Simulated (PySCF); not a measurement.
B(F)(Cl)2(NH3) (BCl₂FH₃N), SMILES ClB(F)Cl.N (of its parts, which are bonded in the computed structure), neutral, multiplicity 1.

Coordinates come from a B3LYP-D3(BJ)/def2-SVP optimisation. The structure was generated by enumeration; whether it is a known compound was not checked.

Two levels are set side by side: PBE/def2-TZVP (PySCF) and CAM-B3LYP/def2-TZVP (PySCF). Same geometry, gas phase. Differences are taken from unrounded values.

```csv
quantity,CAM-B3LYP
orbital gap (eV),9.98
highest occupied level (eV),-9.54
lowest empty level (eV),0.44
dipole moment (D),6.32
mean polarisability (bohr³),48.0
```

**Question.** What does PBE give, and how far is it from CAM-B3LYP? (Estimate from the structure and the level; the computed values follow.)

**Answer.** 
```csv
quantity,PBE,PBE minus CAM-B3LYP
orbital gap (eV),5.61,-4.37
highest occupied level (eV),-6.73,2.80
lowest empty level (eV),-1.13,-1.57
dipole moment (D),6.13,-0.19
mean polarisability (bohr³),50.7,2.7
```

PBE's occupied levels lie high since its potential decays too fast outside the molecule; exact exchange lowers them and widens the gap. PBE's more diffuse valence density responds more strongly to a field. Differences between two approximate levels are no errors against the true value.

Rough cost on one machine, each run with all the roots and properties that it gave: CAM-B3LYP against PBE within a factor of 2.
